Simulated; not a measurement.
All-electron atom: Bk80+ in [Ne] 3s2 3p5 (the NIST ground configuration). Calculated with a radial shooting solver on a logarithmic mesh with Libxc functionals: scalar-relativistic Kohn-Sham, exchange-only LDA, spin-polarised, spherical densities, point nucleus; open shells are filled with parallel spins first (spin-orbit coupling, left out, can overturn this in heavy ions).

Unscreened Slater integrals over Kohn-Sham orbitals (cm^-1). They are taken over the spin-up orbitals.

| integral | value |
|---|---|
| F0(3p,3p) | 1498900 |
| F2(3p,3p) | 743150 |
| F0(3p,3s) | 1511700 |
| G1(3p,3s) | 982310 |
| F0(3p,2p) | 1987800 |
| F2(3p,2p) | 516740 |
| G0(3p,2p) | 210900 |
| G2(3p,2p) | 233270 |
| F0(3s,3s) | 1528700 |
| F0(3s,2p) | 1990900 |
| G1(3s,2p) | 215210 |
| F0(2p,2p) | 4045100 |
| F2(2p,2p) | 1896200 |

Derived for the open shells (J is the average intra-shell exchange parameter used in DFT+U). 3p: J = F2/5 = 148600 cm^-1.

The run behind this took 0.11 s (wall time) on one thread (processor not recorded).
